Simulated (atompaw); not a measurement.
PBE PAW (atompaw) dataset for vanadium, scalar-relativistic all-electron reference.

| Quantity | Value |
| --- | --- |
| Element | vanadium (V) |
| Generator | atompaw 4.2.0.5 |
| Type | PAW |
| Functional | PBE |
| Relativity | scalar-relativistic |
| Frozen core | [Ne] |
| Valence charge | 13 |
| Reference configuration | 3s2 3p6 3d3 4s0 4p0 (charge +2) |
| Partial waves | 3s (bound): rc 1.10 bohr; 4s (bound, empty): rc 2.55 bohr; 3p (bound): rc 1.05 bohr; 4p (bound, empty): rc 1.95 bohr; 3d (bound): rc 2.55 bohr; 3d channel at -1.05 Ry: rc 2.55 bohr |
| Local potential | troulliermartins scheme with l = 3 at 0 Ry, radius 2.25 bohr |
| Core correction | smooth core density matched at 1.75 bohr |
| Augmentation charge | sinc compensation charge, radius 1.95 bohr; PAW radius 2.55 bohr; waves and projectors: custom rrkj gramschmidtortho |

All-electron outer shells of the reference configuration (PBE, scalar-relativistic, ld1.x):

```
shell  level (eV)  outermost node (bohr)  outermost maximum (bohr)
   2p     -519.63                      –                      0.21
   3s      -86.78                   0.38                      0.82
   3p      -60.58                   0.35                      0.84
   3d      -21.32                      –                      0.88
   4s      -17.80                   1.16                      2.46
   4p      -12.96                   1.27                      2.90
```

(1) Does the generator finish with these settings?

## Answers

(1) No. atompaw 4.2.0.5 stopped with "atompaw: The overlap operator has at least one negative eigenvalue!": the overlap operator built from these waves and projectors is not positive definite.

Run time: the atompaw run behind this lasted 1.3 s of wall time on one thread (processor not recorded).
